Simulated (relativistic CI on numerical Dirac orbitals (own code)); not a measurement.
## One change at a time: Es96+

Base calculation: Dirac-Coulomb-Breit CI, separate exchange-only KLI orbitals for each configuration, a model potential for QED, unscaled Slater integrals.

CI space (outside the closed core 1s2): 2s, 2p, 3s, 3p, 3d, 4s, 4p, 4d, 4f, 5s, 5p, 5d, 5f, 5g. Levels of other configurations are missing.

The lowest level and the first level of each name with at least 55 % of one term (blank where a level has no safe partner in the second run):

```csv
Level,Base (eV),Shift (eV)
2s ²S1/2,0.0,0.0
2p ²P°1/2,319.2,+0.8
2p ²P°3/2,6352.2,+0.5
3s ²S1/2,22694.0,-0.5
3p ²P°1/2,22774.0,-0.3
3p ²P°3/2,24579.1,-0.3
3d ²D3/2,24588.3,-0.7
3d ²D5/2,25022.7,-0.7
4s ²S1/2,30327.3,-0.6
4p ²P°1/2,30358.4,-0.5
4p ²P°3/2,31109.0,-0.5
4d ²D3/2,31113.2,-0.7
4f ²F°5/2,31298.2,-0.7
4d ²D5/2,31298.5,-0.7
```

At this charge energies of transitions that change n are usually good to better than 1 %, and those within a shell (Δn = 0) to a few per cent.

Q: One thing was changed in a second run, which moved the levels as shown. Which?
A. one mean potential for all configurations
B. QED terms removed
C. configuration mixing switched off
D. Breit term removed

A: A. One mean potential for all configurations. One potential for all configurations removes the relaxation of the orbitals, which moves whole configurations and changes the integrals a little.

Timing: of two timed runs behind this, the shorter needed 0.34 s of wall time and the longer 0.41 s, on one thread (processor not recorded).
